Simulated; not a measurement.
A geometry optimisation was started from the structure below. [H9Si4]+ (intended: bonds 9 H–Si, 3 Si–Si), torsions set: Si1-Si2-Si3-Si4 = 0 deg, Si2-Si3-Si4-H11 = 120 deg.

```xyz
13

Si     2.2957     1.4562    -0.8027
Si     1.0355    -0.5507    -0.7990
Si    -0.9836    -1.4782     0.0358
Si    -2.2091     0.0806     1.3112
H      3.6482     1.2526    -1.3329
H      2.3370     1.9401     0.5795
H      1.5239     2.3656    -1.6579
H      1.7235    -1.4950    -1.6962
H     -1.6263    -2.0303    -1.1714
H     -0.4712    -2.6496     0.7712
H     -3.5209     0.2993     0.7192
H     -2.3219    -0.5055     2.6507
H     -1.4309     1.3147     1.3921
```
Charge +1, spin multiplicity 1.

The numbers are results of PBE0/def2-TZVP, restricted, not measurements.

After 70 energy evaluations the energy has fallen by 20.4 kcal/mol and it rearranges. Against the intended bonding: Newly counted as bonds: Si2–H13 (3.79 → 1.68 Å). The end point (C1): minimum.

Final geometry:
```xyz
13

Si     2.0478     1.3321    -0.3573
Si     0.2029    -0.0597    -0.8437
Si    -0.4641    -1.9331     0.3787
Si    -1.8973    -0.1622     0.7971
H      3.1894     0.6587    -1.0166
H      2.1596     1.3354     1.1187
H      1.7436     2.6646    -0.9223
H     -0.4229    -0.0407    -2.1887
H     -1.0425    -3.0231    -0.4289
H      0.4021    -2.2786     1.5217
H     -3.1694    -0.0189     0.0610
H     -1.7480     0.6371     2.0308
H     -1.0014     0.8880    -0.1510
```

On the way the run lingered on a plateau at −1162.6028 Eh before falling to −1162.6245 Eh at its end. Bonds are judged by distance (1.2 times the sum of covalent radii, 1.32 for bridging hydrogen, 1.5 where pieces are held stiffly; atoms across a flat four-ring of two O, N, S or halogen bridges, and doubly bridged s-block atoms, are not joined).
